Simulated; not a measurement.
Task: Name a neutral molecule of As, C, Si and H with HOMO energy (PBE0/def2-TZVPP) between -7.25 and -6.95 eV and HOMO energy (ωB97M-V/def2-TZVPP) between -9.35 and -9.05 eV (PBE0-D4/def2-TZVP geometry).

Result: `[SiH3]C1C[AsH]1` (-7.13 eV, -9.17 eV); `[SiH3]C[AsH2]` (-7.20 eV, -9.32 eV); `C=C[SiH2][AsH2]` (-7.18 eV, -9.22 eV); `[SiH3]CC[AsH2]` (-7.06 eV, -9.18 eV); `[SiH3]C[AsH][SiH3]` (-7.17 eV, -9.25 eV); `C[SiH]([SiH3])[AsH2]` (-7.09 eV, -9.07 eV). Other molecules can fit too; these were computed, each in one conformer that needn't be the lowest.

Wall-clock time of a run on species here: PBE0-D4/def2-TZVP vibrational analysis, 3.5 min. It ran on 2 threads of Arm Neoverse V1. Shared host; development build.
